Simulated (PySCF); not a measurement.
C₂H₅O (SMILES [CH2]OC), doublet, at a GFN2-xTB geometry.

The PySCF input:
```python
from pyscf import gto, scf, dft

mol = gto.Mole()
mol.atom = '''
    C     0.031253    1.181916   -0.338547
    O     0.244578    0.109335    0.472470
    C    -0.155948   -1.132882   -0.040575
    H     0.251414    2.121788    0.125724
    H    -0.688309    1.107007   -1.134827
    H     0.026173   -1.870495    0.739352
    H    -1.220492   -1.130349   -0.301951
    H     0.422761   -1.396837   -0.933325
'''
mol.basis = '3-21g'
mol.charge = 0
mol.spin = 1
mol.verbose = 4
mol.build()

mf = dft.UKS(mol)
mf.xc = 'pbe0'
mf.kernel()
mf.analyze()
```

Q: Predict the number of basis functions from PBE0/3-21G run with PySCF.

A: 37

Q: What <S^2> does PBE0/3-21G give?

A: 0.753

Q: What total energy does PBE0/3-21G give?

A: -153.3285 Eh

Q: Give the HOMO energy at the level PBE0/3-21G.

A: -4.63 eV

Q: Estimate the nuclear repulsion energy that PBE0/3-21G returns for this input.

A: 77.5474 Eh

These values belong to the state on which the SCF converged, which isn't shown to be the lowest.
